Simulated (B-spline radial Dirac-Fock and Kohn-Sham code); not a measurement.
Magnetic form factor of the 3d shell of Db⁸¹⁺

System: Db⁸¹⁺, [Ar] 3d6 (predicted ground configuration).

Input file task.json (cfg lists n, l and occupation; rrms is the nuclear radius in fm):

```json
{"items": [{
  "Z": 105,
  "q": 81,
  "cfg": [[1, 0, 2], [2, 0, 2], [2, 1, 6], [3, 0, 2], [3, 1, 6], [3, 2, 6]],
  "A": 268,
  "rrms": 5.9599,
  "do": ["scatter"],
  "s": [0.0, 0.04, 0.05, 0.06, 0.07, 0.09, 0.11, 0.13, 0.16, 0.2, 0.24, 0.3, 0.36, 0.44, 0.54, 0.67, 0.82, 1.0, 1.22, 1.5, 1.83, 2.24, 2.74],
  "pz": [0, 0.1, 0.2, 0.3, 0.4, 0.5, 0.6, 0.8, 1.0, 1.2, 1.4, 1.6, 1.8, 2.0, 2.5, 3.0, 4.0, 5.0, 7.0, 10.0, 15.0, 20.0, 30.0, 40.0, 60.0, 100.0],
  "hv_scatter": [1000, 2000, 10000, 17479.3, 30000, 50000, 200000, 1000000]
}]}
```

Launch: `python xray_run.py task.json out`

Model: Dirac-Fock orbitals of the configuration average with a finite nucleus. Program: a radial B-spline solver. ⟨j_K⟩ is the integral of the 3d radial density with the spherical Bessel function j_K(4πsr), s = sin θ/λ.

```
s (Å⁻¹)    ⟨j0⟩    ⟨j2⟩    ⟨j4⟩
      0  1.0000  0.0000  0.0000
   0.04  0.9998  0.0001  0.0000
   0.05  0.9997  0.0001  0.0000
   0.06  0.9996  0.0002  0.0000
   0.07  0.9995  0.0002  0.0000
   0.09  0.9991  0.0003  0.0000
   0.11  0.9987  0.0005  0.0000
   0.13  0.9982  0.0007  0.0000
   0.16  0.9973  0.0011  0.0000
    0.2  0.9958  0.0017  0.0000
   0.24  0.9940  0.0024  0.0000
    0.3  0.9906  0.0038  0.0000
   0.36  0.9865  0.0054  0.0000
   0.44  0.9799  0.0080  0.0000
   0.54  0.9699  0.0120  0.0001
   0.67  0.9540  0.0182  0.0001
   0.82  0.9318  0.0268  0.0003
      1  0.9004  0.0390  0.0007
   1.22  0.8554  0.0559  0.0014
    1.5  0.7896  0.0799  0.0030
```

Radial moments of the shell: ⟨r²⟩ = 0.01425, ⟨r⁴⟩ = 0.0003407, ⟨r⁶⟩ = 1.228e-05 in powers of bohr.

Values without a named source are computed, but for edge energies of neutral atoms, which are taken from tables.
